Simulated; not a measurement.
Reactions of `CC(C)[O][InH2]`.

Calculated with an electronic-structure code (gas phase, PBE0-D4/def2-TZVP geometries, no zero-point term in ΔE). CCSD(T)/CBS is the MP2 limit (def2-TZVPP, def2-QZVPP) plus CCSD(T) − MP2 in def2-TZVPP, frozen cores. This one scheme is used for every species, atoms too. DFT in def2-TZVPP. Open shells (•) are unrestricted, without spin–orbit coupling. Spin–orbit coupling would lower the free atoms: a little for C, O; strongly for In. Elements past krypton have def2 core potentials. For In, Sn outer-core shells are correlated without core-valence functions, so the limit isn't a true one: a few kJ/mol of doubt a bond, and 10 to 20 or more in all where bonds break to atoms. Each species was taken in one conformer, which may not be the lowest.

```csv
reaction,PBE-D4 (kJ/mol),ωB97M-V (kJ/mol),ωB97X-V (kJ/mol),PBE0-D4 (kJ/mol),CCSD(T)/CBS(def2) (kJ/mol)
`CC(C)[O][InH2]` + `N[SiH2][SiH2]N` → `CC(C)[O][InH][NH2]` + `N[SiH2][SiH3]`,28,32,29,31,22
`CC(C)[O][InH2]` + `O[SiH]` → `CC(C)[Si]O` + `[OH][InH2]`,-66,-63,-58,-66,-61
`CC(C)[O][InH2]` + `CO[Si]O` → `CO[Si]OC` + `CC[O][InH2]`,81,86,83,84,91
`CC(C)[O][InH2]` + `CO[SiH](O)F` → `CO[SiH](F)OC` + `CC[O][InH2]`,72,74,71,74,79
`CC(C)[O][InH2]` + `[CH3][SnH]([OH])[SH]` → `C[O][SnH]([CH3])[SH]` + `CC[O][InH2]`,74,78,75,76,80
`CC(C)[O][InH2]` + `CC(=O)O[SiH2]F` → `CC(C)[O][InH][F]` + `CC(=O)O[SiH3]`,73,86,80,82,80
`CC(C)[O][InH2]` → `[InH2]`• + `CC(C)[O]`•,333,344,347,327,374
`CC(C)[O][InH2]` → `[InH3]` + `CC(C)=O`,103,101,105,107,121
`CC(C)[O][InH2]` → 3 C• + 9 H• + In• + O•,5003,4947,4951,4932,4947
`CC(C)[O][InH2]` → `[OH][InH2]` + `C=CC`,71,69,79,79,67
```

Largest T1 diagnostic: 0.018, for `[InH2]`•.

Wall-clock times of runs on species here (3 to 16 atoms): PBE-D4/def2-TZVPP single point (22 runs), 0.4 to 7.5 s each on 2 to 4 threads, plus one NVIDIA H100 GPU for 5 of the runs; PBE0-D4/def2-TZVP vibrational analysis (18 runs), 6 s to 5.3 min each on 2 to 4 threads, plus one NVIDIA H100 GPU for 2 of the runs. They ran on various AMD EPYC, Arm Neoverse and Intel Xeon processors (where recorded). Some hosts and some GPUs were shared with other jobs. The program was a development build.
